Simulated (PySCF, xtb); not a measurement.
CF₃O₂S, SMILES O=[S](=O)C(F)(F)F, multiplicity 2. Atoms are numbered in the order given.

```xyz
7

O      1.4740     0.1994     1.2926
S      1.0154    -0.3326     0.0000
O      1.4740     0.1994    -1.2926
C     -0.8695     0.0073     0.0000
F     -1.0756     1.3033     0.0000
F     -1.3851    -0.5357    -1.0789
F     -1.3851    -0.5357     1.0789
```
Charge 0, spin multiplicity 2.

Geometry: PBE0-D3(BJ)/def2-SVP. The isomer is the one that the SMILES or the coordinates give; other isomers of the formula were not compared.

Computed with C-PCM-ωB97X/def2-SVP run with PySCF 2.14.0.

The values are the electrostatic part of the solvation free energy, E(continuum) − E(gas) at the gas-phase geometry, in a cavity of scaled van der Waals radii (PySCF's table); cavitation and dispersion terms are not included. The dipole moment in vacuum is 2.07 D.

Computed values in water (ε = 78.36), cyclohexanone (ε = 15.62), ethanol (ε = 24.85):
| solvent | ε | ΔG(elec) (kcal/mol) | dipole (D) |
|---|---|---|---|
| water | 78.36 | -4.6 | 2.53 |
| cyclohexanone | 15.62 | -4.3 | 2.50 |
| ethanol | 24.85 | -4.4 | 2.51 |

For comparison, GFN2-xTB/ALPB(water) (xtb, at the GFN2-xTB geometry, all terms of that model) gives -3.2 kcal/mol.
